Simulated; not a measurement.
Gas-phase electronic energies from the program, PBE0-D4/def2-TZVP geometries. CCSD(T)/CBS is the MP2 limit (def2-TZVPP, def2-QZVPP) plus CCSD(T) − MP2 in def2-TZVPP, frozen cores. This one scheme is used for every species. DFT in def2-TZVPP. Scalar relativity is left out up to krypton. Each species was taken in one conformer, which may not be the lowest.

Consider the formal hydrolysis of a Zn–N bond: `C[S][Zn][NH2]` + H₂O → `C[S][Zn][OH]` + NH₃.

```csv
level,ΔE (kJ/mol)
PBE,-24.6
CCSD/CBS(def2),-24.0
```

Problem. What does CCSD(T)/CBS give? (Estimate.)

Solution. Computed: -23.3 kJ/mol. The listed levels differ from it by -1.3, -0.7 kJ/mol.

Largest T1 diagnostic among the species: 0.015.

In def2-TZVPP, CCSD(T) changes the Hartree–Fock value by +7.2 kJ/mol (the triples alone add +0.7 kJ/mol) and MP2 changes it by +8.9 kJ/mol.

CCSD(T)/CBS has its own doubt, a few kJ/mol, so smaller differences from it don't rank the levels.

Wall-clock times of runs on species here: PBE0-D4/def2-TZVP relaxation (4 runs), 0.8 to 47 s each. They ran on 2 to 4 threads of various AMD EPYC, Arm Neoverse and Intel Xeon processors (where recorded). Some shared hosts; development build.
